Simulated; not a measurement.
Sg, configuration [Rn] 5f14 6d3 7s2 7p1 (not the ground configuration).

Calculated with a radial shooting solver on a logarithmic mesh with Libxc functionals: Dirac Kohn-Sham, BLYP, spin-unpolarised, spherical densities, finite nucleus; open shells fill j = l - 1/2 first; Fermi nuclear charge, rms radius 5.97 fm (estimated from 0.836 A^(1/3) + 0.57 fm).

Energy parts (eV):
total: -1108788.15
kinetic: 1495600.94
electron-nucleus: -2990001.04
Hartree: 402765.07
exchange-correlation: -17153.11

Orbitals (lengths in bohr, moments of r in powers of bohr; r(max) is where P^2 peaks; r(90%) holds 90 % of the orbital's charge):
orbital  occ.  eigenvalue (eV)  r(90%)    r(max)   <1/r>       <r^4>  small-component weight
1s1/2       2        -165129.4  0.0205  0.006081   162.6   8.827e-08                1.79e-01
2s1/2       2        -32675.59  0.0718   0.03845   42.72  0.00001101                4.35e-02
2p1/2       2        -31746.07  0.0611   0.02596   42.99   5.921e-06                4.40e-02
2p3/2       4        -23773.67  0.0775   0.03692   26.92  0.00001509                3.45e-02
3s1/2       2        -8610.094   0.175    0.1098   15.19   0.0003930                1.52e-02
3p1/2       2        -8165.050   0.167    0.1004   15.16   0.0003217                1.53e-02
3p3/2       4        -6262.036   0.197    0.1218   10.88   0.0006320                1.25e-02
3d3/2       4        -5563.800   0.175   0.09253   10.79   0.0003852                1.24e-02
3d5/2       6        -5216.867   0.183   0.09792   10.07   0.0004605                1.17e-02
4s1/2       2        -2374.836   0.362    0.2431   6.496    0.007494                5.83e-03
4p1/2       2        -2161.847   0.361    0.2377   6.404    0.007322                5.74e-03
4p3/2       4        -1631.986   0.418    0.2774   4.943     0.01318                4.66e-03
4d3/2       4        -1298.312   0.417    0.2636   4.774     0.01279                4.44e-03
4d5/2       6        -1208.004   0.432    0.2741   4.521     0.01483                4.20e-03
4f5/2       6        -768.6527   0.418    0.2262   4.298     0.01285                3.85e-03
4f7/2       8        -742.7387   0.426    0.2307   4.203     0.01377                3.76e-03
5s1/2       2        -576.2882   0.714    0.4889   2.980      0.1149                2.12e-03
5p1/2       2        -484.5034   0.735    0.4957   2.872      0.1287                2.01e-03
5p3/2       4        -339.9128   0.854    0.5726   2.305      0.2343                1.58e-03
5d3/2       4        -205.9440   0.936    0.5984   2.092      0.3351                1.35e-03
5d5/2       6        -184.9407   0.976    0.6214   1.987      0.3957                1.26e-03
6s1/2       2         -91.2825    1.54     1.001   1.267       2.456                5.54e-04
6p1/2       2         -61.5487    1.69     1.067   1.147       3.627                4.63e-04
6p3/2       4         -36.4596    2.08     1.277  0.9003       8.272                3.10e-04
5f5/2       6         -32.6375    1.32    0.6978   1.541       1.389                8.00e-04
5f7/2       8         -28.9384    1.36    0.7124   1.497       1.584                7.63e-04
7s1/2       2          -7.6362    4.32     2.501  0.4322       151.1                7.11e-05
6d3/2       3          -5.7128    3.38     1.664  0.5993       60.23                1.35e-04
6d5/2       0          -4.2458    3.75     1.780  0.5479       91.88                1.13e-04
7p1/2       1          -2.8071    5.95     3.114  0.3246       548.3                3.81e-05
7p3/2       0          -1.3156    8.15     4.124  0.2383        1955                1.98e-05

The highest occupied level is 7p1/2 at -2.807 eV. The configuration is held as typed, so some empty levels lie below it. The electron density at the nucleus is 2.053e+07 e/bohr^3. The density falls to 0.001 e/bohr^3 at r = 4.98 bohr.

Timing: the run behind this took 0.34 s on one thread (processor not recorded).
